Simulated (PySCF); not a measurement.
Ga(H)2(OH)(PH3) (GaH₆OP), SMILES P.[OH][GaH2] (of its parts, which are bonded in the computed structure), neutral, multiplicity 1.

The structure is a stationary point at B3LYP-D3(BJ)/def2-SVP. The structure was generated by enumeration; whether it is a known compound was not checked.

Two levels are set side by side: PBE/def2-TZVPD (PySCF) and CAM-B3LYP/def2-TZVPD (PySCF). Same geometry, gas phase. Differences are taken from unrounded values.

| quantity | PBE |
|---|---|
| orbital gap (eV) | 5.22 |
| highest occupied level (eV) | -6.35 |
| lowest empty level (eV) | -1.12 |
| dipole moment (D) | 3.24 |
| mean polarisability (bohr³) | 72.3 |

Q: These are the PBE values. What does CAM-B3LYP give? (The exact figures need the calculation; the answer reports its results.)

A: 
```
quantity                     CAM-B3LYP  PBE minus CAM-B3LYP
---------------------------  ---------  -------------------
orbital gap (eV)                  9.54                -4.32
highest occupied level (eV)      -9.19                 2.84
lowest empty level (eV)           0.35                -1.47
dipole moment (D)                 3.42                -0.18
mean polarisability (bohr³)       67.4                  4.9
```

PBE's occupied levels lie high since its potential decays too fast outside the molecule; exact exchange lowers them and widens the gap. PBE's more diffuse valence density responds more strongly to a field. Differences between two approximate levels are no errors against the true value.

Rough cost on one machine, each run with all the roots and properties that it gave: CAM-B3LYP against PBE within a factor of 2.
